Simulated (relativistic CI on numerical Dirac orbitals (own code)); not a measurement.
# Sensitivity of the levels of Ts XXX to α and to the nuclear radius

Calculated at this level of theory: Dirac-Coulomb-Breit CI, KLI orbitals optimised for each configuration, derivatives by finite differences, unscaled Slater integrals, QED left out (own radial code, finite nucleus).

Configuration list (outside the closed core [Xe] 4f14 5d10): 5f⁸6s², 5f¹⁰, 5f⁹6s. The list is cut by size and lacks configurations that can hold low levels.

With x = (α/α₀)² − 1 an excitation energy changes as ω = ω₀ + qx; K = 2q/ω₀ is the relative enhancement. Terms are leading LS components, so labels can repeat. The field-shift factor is F = δν/δ⟨r²⟩ for the transition from the lowest level.

Lowest level 5f⁸6s² ⁵G6.

```tsv
Level	ω₀ (cm⁻¹)	q (cm⁻¹)	K	F (GHz/fm²)
5f⁸6s² ³F4	6803.0	-2668	-0.784	-3.49
5f⁸6s² ³P2	27921.5	1736	0.124	5.17
5f⁸6s² ³P0	55283.4	23120	0.836	-3.17
5f⁸6s² ⁷F5	60716.6	66490	2.19	101
5f⁸6s² ⁷F6	65954.4	57170	1.73	87.5
5f⁸6s² ⁷F3	67798.8	65800	1.94	98.2
5f⁸6s² ⁵D1	80055.7	70620	1.76	100
5f⁸6s² ⁵D4	81070.0	57620	1.42	89.1
5f⁸6s² ³M10	87792.8	57040	1.3	94.4
5f⁸6s² ³I7	88220.2	56840	1.29	94
5f⁸6s² ³G5	96845.8	60210	1.24	93
5f⁸6s² ³K8	96937.1	58280	1.2	94.9
5f⁸6s² ³L9	101479.6	58720	1.16	96.3
```

At this charge energies of transitions that change n are usually good to better than 1 %, and those within a shell (Δn = 0) to a few per cent. Terms inside the open d or f shell come out 10 to 20 % too wide with unscaled integrals.
